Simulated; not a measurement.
Species: As15+. Configuration: [Ar].

All-electron calculation, Dirac Kohn-Sham, LDA (Slater exchange, Perdew-Wang correlation), spin-unpolarised, spherical densities, finite nucleus; Fermi nuclear charge, rms radius 4.0968 fm. Program: a radial shooting solver on a logarithmic mesh with Libxc functionals.

Energy parts (hartree):
part                       energy
total                 -2148.44862
kinetic                2199.85365
electron-nucleus      -4835.15718
Hartree                 550.69802
exchange-correlation    -63.84310

Orbitals (lengths in bohr, moments of r in powers of bohr; <r^-3> diverges for s and p1/2):
| orbital | occ. | eigenvalue (hartree) | <r^4> | <r^-3> |
|---|---|---|---|---|
| 1s1/2 | 2 | -448.7107 | 0.00002012 | - |
| 2s1/2 | 2 | -73.64802 | 0.003955 | - |
| 2p1/2 | 2 | -67.93592 | 0.002742 | - |
| 2p3/2 | 4 | -66.58869 | 0.002932 | 1068 |
| 3s1/2 | 2 | -23.02463 | 0.1545 | - |
| 3p1/2 | 2 | -21.10593 | 0.1529 | - |
| 3p3/2 | 4 | -20.84253 | 0.1600 | 210.7 |

The highest occupied level is 3p3/2 at -567.15 eV. For comparison, the ionisation energy in NIST's Atomic Spectra Database is 588 eV (semi-empirical). In exact Kohn-Sham theory the highest level is minus the ionisation energy, but local and semilocal functionals leave it too shallow, through self-interaction and a potential that decays too fast; potentials with the right tail come closer. The electron density at the nucleus is 3.552e+04 e/bohr^3. The density falls to 0.001 e/bohr^3 at r = 1.43 bohr. Summed over all electrons, <r^2> = 2.887 bohr^2, which gives a Langevin (diamagnetic) susceptibility term of -2.29 x 10^-6 cm^3/mol.

The run behind this took 0.06 s of wall time on one thread (processor not recorded).
